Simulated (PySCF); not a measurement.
## A series of related molecules

Theory: PySCF, TDDFT CAM-B3LYP/aug-cc-pVDZ excited states, vertical, gas phase. Geometry: PBE0-D3(BJ)/def2-SVP.

Each molecule in one low-energy conformer.

The calculation is non-relativistic, which matters for the atoms heavier than Zn.

How does the largest two-photon cross section among the few lowest singlets (linear parallel light, single beam, Lorentzian half width 0.1 eV, states within 0.08 eV summed) change along this series?
- N#Cc1cccc2nn[se]c12 (H replaced by CN)
- N#Cc1cccc2[se]nnc12 (H replaced by CN)
- CSc1cccc2[se]nnc12 (H replaced by SCH3)
- CSc1cccc2nn[se]c12 (H replaced by SCH3)


| molecule | S1 (eV) | f(S1) | largest σ (GM) | at photon λ (nm) |
| --- | --- | --- | --- | --- |
| N#Cc1cccc2nn[se]c12 | 3.60 | 0.001 | 0.9 | 514 |
| N#Cc1cccc2[se]nnc12 | 3.49 | 0.001 | 1.1 | 479 |
| CSc1cccc2[se]nnc12 | 3.65 | 0.001 | 4.3 | 549 |
| CSc1cccc2nn[se]c12 | 3.62 | 0.001 | 1.2 | 493 |

The largest two-photon cross section among the few lowest singlets (linear parallel light, single beam, Lorentzian half width 0.1 eV, states within 0.08 eV summed) is lowest for N#Cc1cccc2nn[se]c12 and highest for CSc1cccc2[se]nnc12.

Run times: 4 timed runs behind this (inputs of 14 to 17 atoms) took 2.2 to 2.9 min of wall time each, on one thread of various AMD EPYC, Arm Neoverse and Intel Xeon processors. The hosts were shared, so the times are rough.
